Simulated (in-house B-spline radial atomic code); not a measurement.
How numerical settings move a run on Cm+, [Rn] 5f7 7s2. Computed with an all-electron radial atomic-structure program (B-spline basis): Dirac-Kohn-Sham PBE, spherical fractional occupations, Fermi nucleus of rms radius 5.81532 fm.

Command:
```bash
python run_scf.py task.json out
```
Settings of the sound reference run:
```
Z                96
electrons        95
configuration    [Rn] 5f7 7s2
hamiltonian      dirac
method           pbe,pbe
spin_polarised   False
nucleus          fermi
rms_radius       5.815319
mass_number      247
atomic_mass      247.0704
speed_of_light   137.036
knot_spacing     0.22
spline_order     8
gauss_points     12
box_radius       35.29
max_iterations   70
damping          0.5
damped_steps     3
diis_vectors     10
tolerance        1e-08
start            Thomas-Fermi
```

Cost of the run: 1.8 s on 1 thread of Intel(R) Xeon(R) Platinum 8488C, on a shared host.

It converges in 10 iterations to -31339.153494 hartree, with 7s1/2 at -10.4944 eV. The other runs change the listed settings, some to values that make no sense; their results aren't properties of the atom or ion. Radii are in bohr (the nuclear one in fm), a minus after a letter asks for a j subshell, and «unchanged» means within 1e-8 hartree. The run stops when the residual is below 10 × tolerance × max(1, Z/10), or a noise floor if that is larger, and the energy moves by less than 1e-8 × √|E| hartree; so very loose and very tight tolerances often act alike.

| changed settings | outcome |
| --- | --- |
| knot_spacing = 0.4 | converged in 10 iterations, energy +4.47e-02 hartree from the reference, 7s1/2 level +8.1e-04 eV |
| knot_spacing = 1.4 | converged in 9 iterations, energy +2.21e+03 hartree from the reference, 7s1/2 level +3.8e+00 eV (the program warns: 7s1/2 reaches the box edge; 2s1/2 reaches the box edge) |
| knot_spacing = 0.15 | converged in 10 iterations, energy -8.60e-06 hartree from the reference, 7s1/2 level -6.8e-06 eV |
| knot_spacing = 0.3 | converged in 10 iterations, energy +3.53e-04 hartree from the reference, 7s1/2 level +1.8e-04 eV |
| knot_spacing = 0.1 | converged in 10 iterations, energy -8.45e-06 hartree from the reference, 7s1/2 level -6.5e-06 eV |
| max_iterations = 2 | not converged after 2 iterations, last residual 5.8e-01, last energy +1.04e+01 hartree from the reference |
| electrons = 96, configuration = [Rn] 5f7 7s2 8p-1, max_iterations = 50 | converged in 12 iterations to -31339.2172 hartree, a different physical problem (warning: 8p1/2 reaches the box edge) |
| knot_spacing = 1, first_knot = 1.04e-05, max_iterations = 75, damping = 0.2 | converged in 9 iterations, energy +1.28e+03 hartree from the reference, 7s1/2 level +1.2e+00 eV (the program warns: 7s1/2 reaches the box edge; 3s1/2 reaches the box edge) |
| gauss_points = 5, box_radius = 3.53, first_knot = 0.00104, max_iterations = 75, tolerance = 1e-13 | converged in 11 iterations, energy -3.83e+00 hartree from the reference, 7s1/2 level +2.1e+01 eV (the program warns: 7s1/2 has a positive eigenvalue: unbound, held by the box; 5d3/2 reaches the box edge) |
| max_iterations = 5 | not converged after 5 iterations, last residual 2.7e-02, last energy +1.83e-02 hartree from the reference |
| knot_spacing = 1 | converged in 9 iterations, energy +7.93e+02 hartree from the reference, 7s1/2 level +9.3e-02 eV (the program warns: 7s1/2 reaches the box edge; 3s1/2 reaches the box edge) |
| box_radius = 5.29, max_iterations = 100, diis_vectors = 4 | converged in 10 iterations, energy +1.31e-01 hartree from the reference, 7s1/2 level +2.8e+00 eV (the program warns: 7s1/2 reaches the box edge; 6s1/2 reaches the box edge) |
| knot_spacing = 0.55 | converged in 10 iterations, energy +5.49e+00 hartree from the reference, 7s1/2 level +1.9e-02 eV |
| tolerance = 1e-06 | converged in 10 iterations, energy unchanged |
| method = hf, spin_polarised = True | stopped with error: spin polarisation is not served with the Dirac Hamiltonian |

Task: What happens with max_iterations = 3?

Result: Not converged after 3 iterations, last residual 1.3e-01, last energy +7.46e-01 hartree from the reference.

Task: What happens with tolerance = 1e-13?

Result: Converged in 11 iterations, energy unchanged, 7s1/2 level +2.0e-05 eV.

Task: What happens with knot_spacing = 2?

Result: Converged in 9 iterations, energy +9.16e+03 hartree from the reference, 7s1/2 level +4.7e+00 eV (the program warns: 7s1/2 reaches the box edge; 1s1/2 reaches the box edge).

Task: What happens with electrons = 98, configuration = [Rn] 5f7 7s2 8s3, max_iterations = 60?

Result: Stopped with error: shell 8s holds at most 2 electrons.
